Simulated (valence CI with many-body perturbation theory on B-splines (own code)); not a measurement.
Values are calculated unless marked as measured or tabulated.
**Th LXXXV: magnetic and hyperfine properties of the levels**

Level of theory: relativistic CI+MBPT: four valence electrons over a frozen Dirac-Fock core [He], a basis of 11 s, 11 p, 10 d, 8 f, 5 g, 2 h functions for each j, with the one-electron correlation potential Σ1, the two-electron term Σ2, the three-electron term Σ3, Breit, model QED; selected CI, second order for the rest, scaled by the run's own slope (own B-spline code, finite nucleus).

No measured spectrum was set against this ion. As an estimate, large intervals hold to a few tenths of a per cent, small ones and those within an open d or f shell to about a per cent. Among the levels kept, up to 1000 cm⁻¹ of a level comes from second order outside the variational space, and about a tenth of that is noise between levels of different J, which matters for small intervals.

A/g_I is the dipole constant over the nuclear g factor μ/I (μ in nuclear magnetons, uniformly magnetised nucleus), B/Q the quadrupole constant per barn. Both hold the static response of the core; the bare values leave it out. Large factors of s and p1/2 electrons are usually good to 5 to 10 %; those of open d and f shells near neutrality can be off by tens of per cent, and small factors of p3/2, d and f electrons come from cancelling terms and can be off by a factor of two or in sign, in half-filled shells by more. B is blank for J = 1/2, where it vanishes, and for nearly pure S terms. Energies count from the lowest level. Levels with J = 0 are left out.

Levels are named by their leading jj configuration (3d3/2^4 stands for four electrons in 3d with j = 3/2), which in mixed levels can hold well under half, so a name can repeat and another be missing. Letters in brackets count levels of one name in rising energy.

| Level | E (Ry) | g | A/g_I (MHz) | A/g_I bare | B/Q (MHz/b) | B/Q bare |
| --- | --- | --- | --- | --- | --- | --- |
| (2s^2 2p1/2 2p3/2) J=1 | 263.1 | 1.452 | -3310000 | -3260000 | 1650000 | 1660000 |
| (2s^2 2p1/2 2p3/2) J=2 | 264.3 | 1.109 | 6520000 | 6530000 | 3200000 | 3210000 |
| (2s 2p1/2^2 2p3/2) J=2 | 294.3 | 1.455 | 1.66e+07 | 1.64e+07 | 3240000 | 3240000 |
| (2s 2p1/2^2 2p3/2) J=1 | 302.8 | 1.107 | -1.34e+07 | -1.32e+07 | 1770000 | 1780000 |
| (2s^2 2p3/2^2) J=2 | 530.8 | 1.276 | 1620000 | 1650000 | 98300 | 98400 |
| (2s 2p1/2 2p3/2^2) J=2 [a] | 554.9 | 1.530 | 1.13e+07 | 1.12e+07 | 296000 | 296000 |
| (2s 2p1/2 2p3/2^2) J=3 | 558.3 | 1.271 | 1.49e+07 | 1.48e+07 | -9840 | -9890 |
| (2s 2p1/2 2p3/2^2) J=1 [a] | 567.3 | 1.288 | -1.73e+07 | -1.71e+07 | -666000 | -667000 |
| (2s 2p1/2 2p3/2^2) J=2 [b] | 567.7 | 1.023 | -1490000 | -1390000 | -209000 | -209000 |
| (2s 2p1/2 2p3/2^2) J=1 [b] | 568.2 | 1.259 | 4.04e+07 | 4.01e+07 | 421000 | 422000 |
| (2p1/2^2 2p3/2^2) J=2 | 600.7 | 1.283 | 1530000 | 1590000 | 95300 | 95400 |
| (2s 2p3/2^3) J=2 | 828.4 | 1.426 | 1.67e+07 | 1.66e+07 | -3350000 | -3360000 |
| (2s 2p3/2^3) J=1 | 836.8 | 1.128 | -1.35e+07 | -1.33e+07 | -1530000 | -1530000 |
| (2p1/2 2p3/2^3) J=1 | 865.9 | 1.453 | -3430000 | -3320000 | -1650000 | -1650000 |
| (2p1/2 2p3/2^3) J=2 | 867.2 | 1.103 | 6510000 | 6530000 | -3400000 | -3400000 |
| (2s^2 2p1/2 3s) J=1 | 1232.0 | 1.279 | 1.97e+07 | 1.96e+07 | -18800 | -18800 |
| (2s^2 2p1/2 3p1/2) J=1 | 1240.7 | 0.611 | 1.40e+07 | 1.39e+07 | -4360 | -4360 |
| (2s 2p1/2^2 3s) J=1 | 1260.8 | 1.965 | 3.98e+07 | 3.95e+07 | 4980 | 4980 |
| (2s 2p1/2^2 3p1/2) J=1 | 1270.6 | 1.298 | 3.41e+07 | 3.38e+07 | -7600 | -7610 |
| (2s^2 2p1/2 3p3/2) J=2 | 1320.7 | 1.130 | 5710000 | 5710000 | 1030000 | 1030000 |
| (2s^2 2p1/2 3p3/2) J=1 | 1320.8 | 1.491 | -4700000 | -4670000 | 521000 | 522000 |
| (2s^2 2p1/2 3d3/2) J=2 | 1326.7 | 0.728 | 5580000 | 5560000 | 204000 | 205000 |
| (2s^2 2p1/2 3d3/2) J=1 | 1328.8 | 0.823 | -4990000 | -4970000 | 95800 | 96300 |
| (2s^2 2p1/2 3d5/2) J=2 | 1346.6 | 1.295 | -1500000 | -1510000 | 267000 | 268000 |
| (2s^2 2p1/2 3d5/2) J=3 | 1347.1 | 1.080 | 3660000 | 3650000 | 197000 | 198000 |
| (2s 2p1/2^2 3p3/2) J=2 | 1350.2 | 1.455 | 1.39e+07 | 1.38e+07 | 933000 | 934000 |
| (2s 2p1/2^2 3p3/2) J=1 | 1350.5 | 1.146 | -1.49e+07 | -1.47e+07 | 526000 | 526000 |
| (2s 2p1/2^2 3d3/2) J=1 | 1356.0 | 0.478 | -1.51e+07 | -1.50e+07 | 94600 | 95100 |
| (2s 2p1/2^2 3d3/2) J=2 | 1356.4 | 1.079 | 1.56e+07 | 1.55e+07 | 185000 | 186000 |
| (2s 2p1/2^2 3d5/2) J=3 | 1375.6 | 1.309 | 1.04e+07 | 1.03e+07 | 190000 | 191000 |
| (2s 2p1/2^2 3d5/2) J=2 | 1377.1 | 1.041 | -1.01e+07 | -1.00e+07 | 155000 | 156000 |

Problem. Take the isotope of mass number 229, with I = 5/2, μ = 0.46 μN, leaving out the quadrupole term. What is the hyperfine structure of (2s 2p1/2 2p3/2^2) J=2 [a]?

Solution. From the table A = 2080000 MHz. Shifts from the centre of gravity in MHz: F = 1/2: -1.46e+07, F = 3/2: -1.14e+07, F = 5/2: -6240000, F = 7/2: 1040000, F = 9/2: 1.04e+07.

Timing: the run behind this took 1.7 min of wall time on one thread of Arm Neoverse V1. The host was shared, so the time is rough.
